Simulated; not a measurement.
The gradient vanishes at this geometry of [YH4]− (point group D4h).

```xyz
5

Y      0.0000     0.0000     0.0000
H      2.1136     0.0000     0.0000
H      0.0000     2.1136     0.0000
H     -2.1136     0.0000     0.0000
H      0.0000    -2.1136     0.0000
```
Charge -1, spin multiplicity 1.

Is this stationary point a minimum or a saddle point for PBE/def2-TZVPD with def2 ECPs, restricted? Give the evidence from the Hessian.

Saddle of order 2, 627i, 208i cm⁻¹. Modes (cm⁻¹): 627i, 208i, 206, 206, 633, 1098, 1098, 1226, 1316. The lowest imaginary mode moves mainly H2, H3, H4, H5. Stepping along it and relaxing lowers the energy by 32.8 kcal/mol: the bonds are kept, in a shape that is tetrahedral (that point against this one: H–Y 2.07 against 2.11 Å; sorted bond angles differing by up to 71°), and the point group is then Td (minimum).
